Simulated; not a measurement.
Program: an electronic-structure code. Geometries: PBE0-D4/def2-TZVP. ΔE: electronic, gas phase. CCSD(T)/CBS is the MP2 limit (def2-TZVPP, def2-QZVPP) plus CCSD(T) − MP2 in def2-TZVPP, frozen cores. This one scheme is used for every species. DFT in def2-TZVPP. B3LYP here is the variant with VWN-RPA as its local correlation; programs differ in this. For Se outer-core shells are correlated without core-valence functions, which leaves a few kJ/mol of doubt a bond. Scalar relativity is left out up to krypton. Each species was taken in one conformer, which may not be the lowest. Close contacts that the SMILES don't draw, and that count in the energies: F···Al 2.04 Å in `[OH][AlH][S]BF`.

Consider the ligand exchange at the Al–Se bond: `C[Se][AlH][OH]` + `FBS` → `[OH][AlH][S]BF` + `C[SeH]`.

```csv
level,ΔE (kJ/mol),difference from CCSD(T)/CBS
PBE-D4,-3.8,6.1
r2SCAN-D4,-9.8,0.1
PBE0-D4,-5.1,4.8
B3LYP-D4,-2.5,7.4
ωB97X-V,-9.9,0.0
B2PLYP,-5.0,4.9
PBE,-2.6,7.3
B3LYP,-0.6,9.3
HF/def2-TZVPP,5.1,15.0
MP2/def2-TZVPP,-11.1,-1.2
SCS-MP2/def2-TZVPP,-9.1,0.8
CCSD/def2-TZVPP,-7.6,2.3
CCSD(T)/def2-TZVPP,-9.9,0.0
HF/def2-QZVPP,3.5,13.4
MP2/def2-QZVPP,-11.7,-1.8
CCSD/CBS(def2),-7.7,2.2
CCSD(T)/CBS,-9.9,0
```

Largest T1 diagnostic among the species: 0.014.

In def2-TZVPP, CCSD(T) changes the Hartree–Fock value by −15.0 kJ/mol (the triples alone add −2.2 kJ/mol) and MP2 changes it by −16.3 kJ/mol.

CCSD(T)/CBS has its own doubt, a few kJ/mol and more with outer-core shells, so smaller differences from it don't rank the levels.

Wall times of runs on species here (5 to 9 atoms): PBE-D4/def2-TZVPP single point (4 runs), 0.7 to 3.8 s each on 2 to 4 threads; r2SCAN-D4/def2-TZVPP single point (4 runs), 1.1 to 8 s each on 2 to 4 threads; MP2/def2-QZVPP single point (3 runs), 9.5 to 28 s each on 2 to 4 threads; CCSD(T)/def2-QZVPP single point, 3.1 min on 2 threads. They ran on Arm Neoverse V1 or Arm Neoverse V2 (where recorded). Some hosts were shared with other jobs. The program was a development build.
